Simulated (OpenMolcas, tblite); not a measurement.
## C2H6AlN (SMILES CC#[N+][AlH3-]): the dipole moment, rung by rung

C2H6AlN: 10 atoms, total charge 0, spin state singlet. SMILES: `CC#[N+][AlH3-]`. The coordinates come from a PBE0-D4/def2-TZVP relaxation.

```xyz
10

C    -0.9995    1.5443   -1.2166
C    -0.3445    0.5335   -0.4244
N     0.1753   -0.2677    0.2040
Al    1.0996   -1.6823    1.3179
H    -1.4989    2.2585   -0.5600
H    -1.7384    1.0771   -1.8697
H    -0.2611    2.0690   -1.8250
H     0.5381   -2.9911    0.5886
H     0.4910   -1.3171    2.7520
H     2.6213   -1.2753    1.0362
```

Quantity: the dipole moment, in D. The values are calculated.

```csv
level,kind,program,value (D)
GFN1-xTB,semi-empirical,tblite,8.07
HF/6-31G* (spherical functions),Hartree–Fock,OpenMolcas,8.82
SVWN5/6-31G* (spherical functions),LDA,OpenMolcas,8.07
BLYP/6-31G* (spherical functions),GGA,OpenMolcas,8.09
TPSS/6-31G* (spherical functions),meta-GGA,OpenMolcas,8.21
BHLYP/6-31G* (spherical functions),global hybrid,OpenMolcas,8.51
```

The values span 8.07 to 8.82 D. Magnitudes only.

Wall-clock times with 10 atoms in the input: OpenMolcas (5 runs), 8.7 to 53 s each on one thread of AMD EPYC 7R43 (Zen 3). The hosts were shared, so the times are rough.
